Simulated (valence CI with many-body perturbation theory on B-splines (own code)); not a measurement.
**Bh LXXIV: fill in the table**

Calculated by configuration interaction combined with many-body perturbation theory (CI+MBPT): six valence electrons over a frozen Dirac-Fock core [Ar] 3d10, a basis of 9 s, 9 p, 8 d, 6 f, 3 g, 1 h functions for each j, with the one-electron correlation potential Σ1, the two-electron term Σ2, the three-electron term Σ3, Breit, model QED; selected CI, second order for the rest, scaled by the run's own slope (own B-spline code, finite nucleus).

The last digits are not significant, and no measured levels were compared; by estimate large intervals hold to a few tenths of a per cent, small ones and those within an open d or f shell to about a per cent. Among the levels kept, up to 720 cm⁻¹ of a level comes from second order outside the variational space, and about a tenth of that is noise between levels of different J, which matters for small intervals.

```csv
Level,E (× 10³ cm⁻¹)
(4s^2 4p1/2^2 4p3/2^2) J=2,0.00
(4s^2 4p1/2^2 4p3/2^2) J=0,121.31
(4s^2 4p1/2^2 4p3/2 4d3/2) J=2,?
(4s^2 4p1/2^2 4p3/2 4d3/2) J=0,2287.5
(4s^2 4p1/2^2 4p3/2 4d3/2) J=1,2300.6
(4s^2 4p1/2^2 4p3/2 4d3/2) J=3,2302.9
(4s^2 4p1/2^2 4p3/2 4d5/2) J=4,?
(4s^2 4p1/2^2 4p3/2 4d5/2) J=2,3415.2
(4s^2 4p1/2^2 4p3/2 4d5/2) J=3,3547.3
(4s^2 4p1/2^2 4p3/2 4d5/2) J=1,3602.9
(4s^2 4p1/2^2 4d3/2^2) J=2,?
(4s^2 4p1/2^2 4d3/2^2) J=0,4666.1
(4s^2 4p1/2^2 4d3/2 4d5/2) J=3,5680.6
(4s^2 4p1/2^2 4d3/2 4d5/2) J=4,5704.9
(4s^2 4p1/2^2 4d3/2 4d5/2) J=2,5735.9
(4s^2 4p1/2 4p3/2^3) J=1,5764.6
(4s^2 4p1/2^2 4d3/2 4d5/2) J=1,?
(4s^2 4p1/2 4p3/2^3) J=2,5804.1
(4s^2 4p1/2^2 4p3/2 4f5/2) J=3,?
(4s^2 4p1/2^2 4p3/2 4f5/2) J=2,?
```

Levels are named by their leading jj configuration (3d3/2^4 stands for four electrons in 3d with j = 3/2), which in mixed levels can hold well under half, so a name can repeat and another be missing.

Q: The levels stand in rising order. What does the calculation give for the missing energies?

A: (4s^2 4p1/2^2 4p3/2 4d3/2) J=2 2245.4; (4s^2 4p1/2^2 4p3/2 4d5/2) J=4 3347.6; (4s^2 4p1/2^2 4d3/2^2) J=2 4535.9; (4s^2 4p1/2^2 4d3/2 4d5/2) J=1 5778.8; (4s^2 4p1/2^2 4p3/2 4f5/2) J=3 5901.9; (4s^2 4p1/2^2 4p3/2 4f5/2) J=2 5966.2.

The calculation behind this took 13 min of wall time on one thread of Intel Xeon at 2.3 GHz. The host was shared with other jobs.
